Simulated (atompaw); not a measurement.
## Scattering properties, PAW (atompaw) potential for Ra (Z = 88)

* Element: Ra
* Generator: atompaw 4.2.0.5
* Type: PAW
* Functional: LDA (PW92)
* Relativity: scalar-relativistic
* Frozen core: [Xe] 4f14 5d10
* Valence charge: 10
* Reference configuration: 6s2 6p6 6d0 7s2 7p0
* Partial waves: 6s (bound): rc 1.85 bohr; 7s (bound): rc 3.00 bohr; 6p (bound): rc 3.00 bohr; 7p (bound, empty): rc 3.00 bohr; 6d (bound, empty): rc 1.35 bohr; 6d channel at 0.65 Ry: rc 1.35 bohr
* Local potential: bessel scheme, radius 2.75 bohr
* Core correction: smooth core density matched at 2.55 bohr
* Augmentation charge: gaussian compensation charge, radius 2.20 bohr; PAW radius 3.00 bohr; waves and projectors: custom rrkj vanderbiltortho

The phase is arctan(r·u′/u) with u = r·R(r), unwrapped; energies in Ry, scanned from -5 to 5 Ry. A pole is an energy at which the radial function vanishes at the test radius. The pseudo phase is shifted by a multiple of π to meet the all-electron one at the reference energy, and phase errors are pseudo minus all-electron; the curves can meet again beyond the range given. Levels narrower than the energy grid can be missing from the lists of poles. n/a: not evaluated, since a narrow level or a reset projector energy made the automatic matching unsafe.

Q: For each channel, where are the poles, and over which energies does the pseudopotential scatter like the atom?

A:

| channel | radius (bohr) | reference energy (Ry) | poles, all-electron | poles, pseudo | unbroken range about the reference energy with phases within 0.05 rad | phase error 1 Ry above the reference energy (rad) |
| --- | --- | --- | --- | --- | --- | --- |
| s | 3.02 | -0.25 | -2.44, 3.38 | -2.44, 2.38 | below 0.5 | -0.075 |
| p | 3.02 | -0.08 | -0.77 | -0.77, 3.35 | below 1.3 | -0.010 |
| d | 3.02 | -0.11 | 1.43 | 1.43 | n/a | n/a |

Note: ghost state, extra bound levels that the all-electron valence spectrum of the same l lacks: d at -32.0 eV. A true bound ghost makes a file unfit for plane-wave use.

Phases in the s channel:

```
E (Ry)  all-electron  pseudo
 -5.00         1.397   1.396
 -4.76         1.390   1.389
 -4.52         1.382   1.381
 -4.28         1.373   1.371
 -4.04         1.361   1.359
 -3.80         1.346   1.344
 -3.56         1.325   1.323
 -3.32         1.291   1.289
 -3.08         1.223   1.220
 -2.84         0.955   0.949
 -2.60        -1.276  -1.276
 -2.36        -1.623  -1.624
 -2.12        -1.704  -1.705
 -1.88        -1.748  -1.750
 -1.64        -1.782  -1.784
 -1.40        -1.815  -1.816
 -1.16        -1.850  -1.851
 -0.92        -1.891  -1.892
 -0.68        -1.944  -1.944
 -0.44        -2.016  -2.016
 -0.20        -2.123  -2.123
  0.04        -2.299  -2.300
  0.28        -2.612  -2.626
  0.52        -3.146  -3.196
  0.76        -3.725  -3.801
  1.00        -4.094  -4.167
  1.24        -4.298  -4.365
  1.48        -4.419  -4.484
  1.72        -4.497  -4.565
  1.96        -4.553  -4.626
  2.20        -4.594  -4.677
  2.44        -4.627  -4.723
  2.68        -4.653  -4.772
  2.92        -4.676  -4.829
  3.16        -4.696  -4.908
  3.40        -4.713  -5.043
  3.64        -4.730  -5.360
  3.88        -4.746  -6.313
  4.12        -4.761  -7.192
  4.36        -4.777  -7.478
  4.60        -4.793  -7.599
  4.84        -4.810  -7.666
```

Time and hardware: the atompaw run behind this needed 24 s of wall time on one thread (processor not recorded).
